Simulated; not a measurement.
Results of a calculation; reference values are marked as such.
Cu IX, configuration [Ne] 3s2 3p4 3d3 4f2 (not the ground configuration). Code: a radial shooting solver on a logarithmic mesh with Libxc functionals. Model: non-relativistic Kohn-Sham, PBE, spin-polarised, spherical densities, point nucleus; open shells are filled with parallel spins first.

X-ray form factor f0, the Fourier transform of the density (f0(0) = 21):

sin(theta)/lambda (1/angstrom)  f0 (electrons)
0.05                                    20.796
0.1                                     20.224
0.15                                    19.386
0.2                                     18.402
0.25                                    17.372
0.3                                     16.356
0.4                                     14.451
0.5                                     12.723
0.6                                     11.182
0.8                                      8.785
1                                        7.266
1.25                                     6.111
1.5                                      5.268
2                                        3.804

Timing: the run behind this took 0.12 s on one thread of AMD EPYC 7R43. The host was shared with other jobs.
